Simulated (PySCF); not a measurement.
An unknown gives this computed stick spectrum. Method used: PySCF 2.14.0, density-fitted response routines, TDDFT B3LYP/def2-SVPD, vertical, gas phase, core orbitals frozen in the response. Geometries: GFN2-xTB, one conformer each.

```json
{"state": "S1", "ν̃ (cm⁻¹)": "40730", "f": "0.135", "main configurations (H = HOMO, L = LUMO)": "H→L (56%), H-1→L (40%)"}
{"state": "S2", "ν̃ (cm⁻¹)": "43850", "f": "0.228", "main configurations (H = HOMO, L = LUMO)": "H-1→L (55%), H→L (30%), H→L+2 (11%)"}
{"state": "S3", "ν̃ (cm⁻¹)": "44660", "f": "0.0042", "main configurations (H = HOMO, L = LUMO)": "H→L+1 (98%)"}
{"state": "S4", "ν̃ (cm⁻¹)": "46550", "f": "0.147", "main configurations (H = HOMO, L = LUMO)": "H→L+2 (86%), H→L (9%)"}
{"state": "S5", "ν̃ (cm⁻¹)": "51170", "f": "0.028", "main configurations (H = HOMO, L = LUMO)": "H-1→L+1 (87%), H→L+3 (10%)"}
{"state": "S6", "ν̃ (cm⁻¹)": "52000", "f": "0.016", "main configurations (H = HOMO, L = LUMO)": "H→L+3 (84%), H-1→L+1 (10%)"}
{"state": "S7", "ν̃ (cm⁻¹)": "52390", "f": "0.066", "main configurations (H = HOMO, L = LUMO)": "H-1→L+2 (90%)"}
{"state": "S8", "ν̃ (cm⁻¹)": "53640", "f": "0.018", "main configurations (H = HOMO, L = LUMO)": "H→L+4 (86%), H-2→L (8%)"}
```

Task: Which candidate is it? All have the formula C6H8FP.
A. `Cc1cc(C)c(F)[pH]1`
B. `C=CC1=C(F)CPC1`
C. `c1p(C)cc(c1C)F`

Result: B. Its S1, at 5.05 eV, is the highest among the candidates; the nearest of the others has S1 at 4.54 eV. S1 is HOMO→LUMO (56%), HOMO-1→LUMO (40%). Löwdin shares by element: HOMO carbon 71% or more (atoms not listed hold the other 29%); LUMO carbon 75% or more (atoms not listed hold the other 25%). At the same level the other candidates give, for their lowest levels:
- `Cc1cp(C)cc1F`: 4.54 eV (f 0.035); 4.69 eV (f 0.116); 6.07 eV (f 0.003); 6.13 eV (f 0.006); 6.43 eV (f 0.019); T1 3.06 eV; HOMO -6.49, LUMO -1.39 eV
- `Cc1cc(C)c(F)[pH]1`: 4.31 eV (f 0.045); 5.12 eV (f 0.002); 5.35 eV (f 0.071); 5.49 eV (f 0.013); 6.11 eV (f 0.017); T1 2.87 eV; HOMO -6.07, LUMO -1.17 eV
Triplets come from the Tamm–Dancoff approximation.

Cost: 3 timed runs behind this (TDDFT B3LYP/def2-SVPD; inputs of 16 atoms) took 68 s to 2 min of wall time each, on one thread (processor not recorded).
